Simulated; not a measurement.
Reaction (redistribution): `O[SiH](O)N[SiH](F)F` + `CC#C[SiH3]` → `F[SiH](F)C#C[SiH3]` + `CN[SiH](O)O`

Gas-phase electronic energies from the program, PBE0-D4/def2-TZVP geometries. CCSD(T)/CBS is the MP2 limit (def2-TZVPP, def2-QZVPP) plus CCSD(T) − MP2 in def2-TZVPP, frozen cores. Functionals use def2-TZVPP. B3LYP here is the variant with VWN-RPA as its local correlation; programs differ in this. Each species was taken in one conformer, which may not be the lowest.

```
             level  ΔE (kJ/mol)
           ωB97M-V        115.8
            B2PLYP        110.9
            r2SCAN        118.3
             B3LYP        109.5
SCS-MP2/def2-TZVPP        109.1
    MP2/def2-QZVPP        114.2
SCS-MP2/def2-QZVPP        109.6
    CCSD/CBS(def2)        112.2
```

(1) What does CCSD(T)/CBS give? (An estimate is asked.)

Largest T1 diagnostic among the species: 0.013.

Results:

(1) The program gave: +111.0 kJ/mol. The listed levels differ from it by 4.8, -0.1, 7.3, -1.5, -1.9, 3.2, -1.4, 1.2 kJ/mol.

From PBE to PBE0 (25 % exact exchange), in def2-TZVPP and without D4, ΔE moves by +5.5 kJ/mol.

CCSD(T)/CBS has its own doubt, a few kJ/mol and more with outer-core shells, so smaller differences from it don't rank the levels.

Wall times of runs on species here: CCSD(T)/def2-TZVPP single point (4 runs), 13 s to 3.7 min each. They ran on 2 to 4 threads of various AMD EPYC and Arm Neoverse processors, plus one NVIDIA H100 GPU for one of the runs. Shared hosts and GPUs; development build.
